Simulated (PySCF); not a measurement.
**What settings do to a single point of [ThON]−**

The sound run of [ThON]− (singlet) uses PySCF 2.14.0, RKS PBE0, Th Stuttgart RSC 1997 with ECP60, O def2-SVP, N def2-SVP; non-relativistic Hamiltonian with scalar-relativistic core potentials where named; density fitting; no spin-orbit coupling, grid (50, 194), threshold 1e-8 Eh and 55 cycles, at the relaxed geometry:

```xyz
3

Th   -0.5200   -0.0137   -0.0215
O     0.4440    0.0117    1.6896
N     0.5018    0.0132   -1.6084
```

There Th1 has a Mulliken charge of -0.03 e and the dipole about the centre of mass is 8.04 D. Each run below changes one thing and starts from free metal ions and neutral atoms unless it says otherwise; with 55 cycles, smearing, a level shift and second-order steps follow where DIIS fails, and their cycles count. Energy shifts count from the sound run. On f atoms grids over 110 angular points are at least (60, 302).

```tsv
change	outcome	cycles	energy shift (eV)	largest force component (eV/Å)	charge on Th1 (e)	dipole about the centre of mass (D)
grid (99, 590)	converged	17	0.0014	0.01	-0.03	8.04
start from the bare core Hamiltonian, limit 57 cycles	not converged	57	–	–	–	–
```

**Question.** One further run converged with energy shift (eV) 1.33, largest force component (eV/Å) 5.13, charge on Th1 (e) -0.03, dipole about the centre of mass (D) 8.73. Which change was it?
A. all coordinates × 1.12
B. threshold 0.0001
C. cycle limit 8

**Answer.** A.

**Question.** And the other changes listed?

**Answer.** 
```json
{"change": "cycle limit 8", "outcome": "not converged", "cycles": "8", "energy shift (eV)": "–", "largest force component (eV/Å)": "–", "charge on Th1 (e)": "–", "dipole about the centre of mass (D)": "–"}
{"change": "threshold 0.0001", "outcome": "converged", "cycles": "11", "energy shift (eV)": "0.0016", "largest force component (eV/Å)": "0.08", "charge on Th1 (e)": "-0.01", "dipole about the centre of mass (D)": "8.15"}
```

Forces carry noise of the integration grid, about 0.01 to 0.03 eV/Å.

The gap of the closed shell is small, and it wasn't tested for a lower spin-broken solution at this geometry.

Cost: 8 timed runs behind this (inputs of 3 atoms; 2 unconverged or failed) lasted 1.5 to 76 s of wall time each (median 10 s), on 2 threads of Intel Xeon Platinum 8259CL (Skylake/Cascade Lake). The hosts were shared, so the times are rough.
